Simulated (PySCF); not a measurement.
Q: What does the PBE0-D3(BJ)/def2-SVP structure of `C=[CH][GeH2][CH]=O` look like in three dimensions?

A: 
```xyz
11
C3H6GeO angstrom
C     -1.895   -0.264    0.908
C     -1.173   -0.055   -0.197
Ge     0.644   -0.694   -0.422
C      1.864    0.898   -0.372
O      2.358    1.366   -1.361
H     -1.507   -0.842    1.754
H     -2.912    0.129    1.017
H     -1.611    0.530   -1.016
H      0.840   -1.392   -1.776
H      0.981   -1.627    0.759
H      2.050    1.368    0.635
```

Any rigid rotation of these coordinates is as good. Atoms count from 1 in this order. Ge3 (germanium bonded to 2 C and 2 H) is tetrahedral (angles from 107.8° to 111.8°). The 2 C–Ge bonds span 1.939 Å (C2–Ge3, drawn single) to 2.005 Å (Ge3–C4, drawn single), a spread of 0.066 Å.

Bonds between heavy atoms (Å): C1=C2 1.336, C2–Ge3 1.939, Ge3–C4 2.005, C4=O5 1.201.

Method used: PySCF, PBE0-D3(BJ)/def2-SVP geometry optimisation, gas phase.

Point group: C1 (no symmetry element, even within 0.4 Å). Not checked by PBE0-D3(BJ)/def2-SVP frequencies. The numbers are those of one conformer (C1–C2–Ge3–C4 -109°, C2–Ge3–C4–O5 -104°).

Time and hardware: the PBE0-D3(BJ)/def2-SVP geometry optimisation behind this (11 atoms in its input) took 70 s on one thread of Arm Neoverse V1, with a peak memory of 0.49 GiB. The host was shared with other jobs.
